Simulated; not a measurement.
Reactions of C$_{2}$H$_{6}$AlBClN (`[BH2][Al]([NH2])[C](=C)Cl`).

Isolated molecules relaxed with PBE0-D4/def2-TZVP; ΔE leaves out vibrations. CBS: MP2 limit from def2 TZ/QZ plus the TZ coupled-cluster correction, frozen cores. This one scheme is used for every species, atoms too. Functionals use def2-TZVPP. B3LYP here is the variant with VWN-RPA as its local correlation; programs differ in this. No spin–orbit coupling; open shells (•) take unrestricted orbitals. Spin–orbit coupling would lower the free atoms: a little for Al, B, C, Cl. One conformer a species, not always the lowest. Close contacts that the SMILES don't draw, and that count in the energies: Al···Cl 2.61 Å in `CB(Cl)[C](=N)[AlH2]`.

```json
{"reaction": "`[BH2][Al]([NH2])[C](=C)Cl` → Al• + B• + 2 C• + Cl• + 6 H• + N•", "ωB97X-V (kJ/mol)": "4274", "B3LYP-D4 (kJ/mol)": "4269", "PBE-D4 (kJ/mol)": "4359", "ωB97M-V (kJ/mol)": "4279", "CCSD(T)/CBS(def2) (kJ/mol)": "4252"}
{"reaction": "`[BH2][Al]([NH2])[C](=C)Cl` + NH₃ → `[BH2][Al]([NH2])[NH2]` + `C=CCl`", "ωB97X-V (kJ/mol)": "-66", "B3LYP-D4 (kJ/mol)": "-65", "PBE-D4 (kJ/mol)": "-60", "ωB97M-V (kJ/mol)": "-65", "CCSD(T)/CBS(def2) (kJ/mol)": "-65"}
{"reaction": "`[BH2][Al]([NH2])[C](=C)Cl` + `CO[SiH3]` → `[BH2][Al]([CH3])[NH2]` + `C=C(Cl)O[SiH3]`", "ωB97X-V (kJ/mol)": "-19", "B3LYP-D4 (kJ/mol)": "-17", "PBE-D4 (kJ/mol)": "-27", "ωB97M-V (kJ/mol)": "-21", "CCSD(T)/CBS(def2) (kJ/mol)": "-14"}
{"reaction": "`[BH2][Al]([NH2])[C](=C)Cl` → `CB(Cl)[C](=N)[AlH2]`", "ωB97X-V (kJ/mol)": "-78", "B3LYP-D4 (kJ/mol)": "-73", "PBE-D4 (kJ/mol)": "-86", "ωB97M-V (kJ/mol)": "-82", "CCSD(T)/CBS(def2) (kJ/mol)": "-68"}
{"reaction": "`[BH2][Al]([NH2])[C](=C)Cl` + CH₄ → `[BH2][Al]([CH3])[NH2]` + `C=CCl`", "ωB97X-V (kJ/mol)": "26", "B3LYP-D4 (kJ/mol)": "30", "PBE-D4 (kJ/mol)": "27", "ωB97M-V (kJ/mol)": "26", "CCSD(T)/CBS(def2) (kJ/mol)": "28"}
```

Largest T1 diagnostic: 0.018, for Al•.

Wall-clock times of runs on species here (4 to 12 atoms): PBE-D4/def2-TZVPP single point (9 runs), 0.3 to 3.3 s each; B3LYP-D4/def2-TZVPP single point (9 runs), 0.4 to 7 s each; B97M-V/def2-TZVPP single point (7 runs), 1 to 12 s each; wB97M-V/def2-TZVPP single point (9 runs), 0.9 to 15 s each; PBE0-D4/def2-TZVP relaxation (9 runs), 0.85 s to 4.1 min each; CCSD(T)/def2-TZVPP single point (9 runs), 0.55 s to 4.8 min each. They ran on 2 to 4 threads of various AMD EPYC, Arm Neoverse and Intel Xeon processors (where recorded). Some hosts were shared, so the times are rough. The program was a development build.
